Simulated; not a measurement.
Calculated with an electronic-structure code (gas phase, PBE0-D4/def2-TZVP geometries, no zero-point term in ΔE). CCSD(T)/CBS adds triple-zeta CCSD(T) − MP2 to the extrapolated MP2 energy (def2 sets, frozen cores). DFT in def2-TZVPP. B3LYP here is the variant with VWN-RPA as its local correlation; programs differ in this. For Ge outer-core shells are correlated without core-valence functions, which leaves a few kJ/mol of doubt a bond. Scalar relativity is left out up to krypton. One conformer a species, not always the lowest.

Consider the germylene loss: `ClBC[O][GeH3]` → `OCBCl` + `[GeH2]`.

`ClBC[O][GeH3]`:

```xyz
11

Cl   -1.890    2.651    0.549
B    -1.152    1.276   -0.237
C     0.361    0.989    0.021
O     0.902   -0.120   -0.666
Ge    0.595   -1.746   -0.007
H    -1.839    0.620   -0.958
H     0.555    0.947    1.108
H     0.915    1.884   -0.306
H     1.238   -1.830    1.391
H    -0.927   -1.966    0.112
H     1.242   -2.705   -1.007
```

`OCBCl`:

Z-matrix (Å, degrees):
```
C
B 1 1.549
O 1 1.404 2 119.2
H 1 1.105 2 106.4 3 -124.9
H 1 1.104 2 106.6 3 125.0
Cl 2 1.749 1 120.1 3 0.4
H 2 1.191 1 122.1 3 -179.7
H 3 0.962 1 108.3 2 -0.7
```

`[GeH2]`:

Cartesian coordinates in Å:
```
Ge 0.127 -0.430 0.598
H -0.530 1.005 0.367
H 0.403 -0.575 -0.965
```

Is it downhill or uphill in electronic energy at CCSD(T)/CBS, and by how much? (Estimate.)

The program gave: Uphill: ΔE = +43.6 kcal/mol.

What do these levels give: PBE-D4, PBE0-D4, ωB97X-V, ωB97M-V, B3LYP, MP2/def2-TZVPP, CCSD(T)/def2-TZVPP, HF/def2-QZVPP, MP2/def2-QZVPP, SCS-MP2/def2-QZVPP, MP2/CBS(def2), CCSD/CBS(def2)? (Best estimate.)

The calculation gave: PBE-D4 41.1, PBE0-D4 43.4, ωB97X-V 45.5, ωB97M-V 41.4, B3LYP 37.1, MP2/def2-TZVPP 49.4, CCSD(T)/def2-TZVPP 45.5, HF/def2-QZVPP 40.1, MP2/def2-QZVPP 48.3, SCS-MP2/def2-QZVPP 46.1, MP2/CBS(def2) 47.6, CCSD/CBS(def2) 42.5 kcal/mol.

Largest T1 diagnostic among the species: 0.012.

In def2-TZVPP, CCSD(T) changes the Hartree–Fock value by +5.3 kcal/mol (the triples alone add +1.1 kcal/mol) and MP2 changes it by +9.3 kcal/mol. The D4 term adds +3.0 kcal/mol with B3LYP and +1.7 kcal/mol with PBE0; it sums over pairs of atoms, weighted by their polarisabilities, and B3LYP, whose exchange is more repulsive, gets the larger term.

Wall-clock times of runs on species here (3 to 11 atoms): PBE-D4/def2-TZVPP single point (3 runs), 0.6 to 2.6 s each on 2 to 4 threads; B97M-V/def2-TZVPP single point (2 runs), 1.7 to 10 s each on 2 threads; wB97X-V/def2-TZVPP single point (3 runs), 1.4 to 8 s each on 2 to 4 threads; wB97M-V/def2-TZVPP single point (3 runs), 2 to 11 s each on 2 to 4 threads; PBE0-D4/def2-TZVP relaxation (3 runs), 2.7 to 44 s each on 2 to 4 threads; CCSD(T)/def2-TZVPP single point (3 runs), 1.2 s to 3 min each on 2 to 4 threads. They ran on Arm Neoverse V1 or Intel Xeon at 2.6 GHz (where recorded). Some hosts were shared, so the times are rough. The program was a development build.
